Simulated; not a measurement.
An input meant for CH₃NSn⁺, that is Sn(CN)H3 with one electron fewer (charge 1, doublet; scaled by 0.92).

```yaml
crystal:
  periodic: [false, false, false]
  atoms:
    - {symbol: Sn, position_ang: [-0.006957, -0.004221, -0.426858]}
    - {symbol: C, position_ang: [0.014154, 0.010229, 0.942336]}
    - {symbol: N, position_ang: [0.023686, 0.014210, 1.692772]}
    - {symbol: H, position_ang: [0.894476, -0.003594, -0.751970]}
    - {symbol: H, position_ang: [-0.465086, 0.775148, -0.632667]}
    - {symbol: H, position_ang: [-0.459250, -0.791422, -0.718169]}
basis:
  gaussian: {orbitals: def2-SVP}
total_charge: 1
magnetization: {spin_polarized: true, initial_magnetization: 1}
hamiltonian: {xc: {name: SPW92}}
scf: {lower_state_search: light}
output: {forces: true}
```

```sh
$ dft run in.yaml --threads 4 --pin off --events-out ev --progress --plain --max-ram 3916MiB
```

It prints (some lines left out):

```
Functional definition: SPW92
  name "SPW92"
  cite "Dirac, Proc. Camb. Phil. Soc. 26, 376 (1930) doi:10.1017/S0305004100016108"
  cite "Slater, Phys. Rev. 81, 385 (1951) doi:10.1103/PhysRev.81.385"
  cite "Perdew & Wang, Phys. Rev. B 45, 13244 (1992) doi:10.1103/PhysRevB.45.13244"
  exchange = slater_x
  correlation = pw_c
795 factors; their error is unknown
mean field evaluation 1: about -8244.7420 eV, gradient 8.4e1 eV
mean field evaluation 2: about -8093.8606 eV, gradient 1.8e2 eV
mean field evaluation 4: about -8264.1228 eV, gradient 4.7e1 eV
mean field evaluation 8: about -8273.3619 eV, gradient 1.3e1 eV
mean field evaluation 16: about -8274.7156 eV, gradient 5.7e-1 eV
mean field evaluation 32: about -8274.7054 eV, gradient 4.1e-4 eV
mean field evaluation 64: about -8274.5438 eV, gradient 4.0e0 eV
mean field -8274.70543080 eV, -304.0898157851 hartree, gradient 9.5e-7 eV, S^2 0.751237; 5 other end points of the search recorded, 0 dependent functions left out
the calculation of the forces begins
reference -8274.70546293 eV, -304.0898169657 hartree; 19, 18 occupied and 50, 51 virtual orbitals, 795 factors
Total energy: -8274.70546293 eV, -304.0898169657 hartree
Atom 0 at    -0.006957    -0.004221    -0.426858 Å, force     5.602632    -8.578263    -3.474657 eV/Å
Atom 1 at     0.014154     0.010229     0.942336 Å, force    -2.535540    -0.672506  -144.496819 eV/Å
Atom 2 at     0.023686     0.014210     1.692772 Å, force     2.866570     1.221292   210.740455 eV/Å
Atom 3 at     0.894476    -0.003594    -0.751970 Å, force    60.763234     0.685729   -24.122700 eV/Å
Atom 4 at    -0.465086     0.775148    -0.632667 Å, force   -35.499554    64.122240   -17.500157 eV/Å
Atom 5 at    -0.459250    -0.791422    -0.718169 Å, force   -31.197343   -56.778491   -21.146122 eV/Å
Dipole moment:     0.049203     0.013925     0.048256 e Å
```

Problem. What is wrong with this run?

Solution. The geometry is squeezed to about two thirds of its size. The calculation finished and met its thresholds. The result belongs to that input, not to the species as meant.

The calculation behind this (6 atoms in its input) needed 2.2 s of wall time on 4 threads of Arm Neoverse V1. The host was shared with other jobs. The program was a development build.
